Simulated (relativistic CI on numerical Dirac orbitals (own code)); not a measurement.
Computed by Dirac-Coulomb-Breit CI, KLI orbitals optimised for each configuration, QED by a radiative potential, unscaled Slater integrals (own radial code, finite nucleus).

The strongest absorption lines from the ground level of an ion, among the configurations computed and to levels below about 55200 eV (vacuum wavelength in Å, gf): 0.2261 (0.016), 0.2300 (0.023), 0.2456 (0.033), 0.2549 (0.059), 0.3014 (0.079), 0.3386 (0.27), 0.8118 (0.66), 70.896 (0.0024).

(1) Which ion is it?
A. Hs¹⁰⁵⁺
B. Ts¹¹⁴⁺
C. Ts¹¹²⁺
D. Ts¹¹⁶⁺

Results:

(1) B. Ts¹¹⁴⁺ has 3 electrons and the ground level 2s 2S_1/2; the strongest line goes to 2p 2P°_3/2. The pattern of lines fixes the number of electrons, and along that sequence the line energies rise steadily with the charge (about as its square where n changes within one kind of shell, about linearly where n is kept but much faster in heavy ions where fine structure, which grows about as Z⁴, sets the gap, and irregularly where shells cross), which fixes Z. Configurations outside the model, such as inner-shell arrays, can give stronger lines. At this charge energies of transitions that change n are usually good to better than 1 %, and those within a shell (Δn = 0) to a few per cent.

Cost: the calculation behind this took 1.5 s on one thread (processor not recorded).
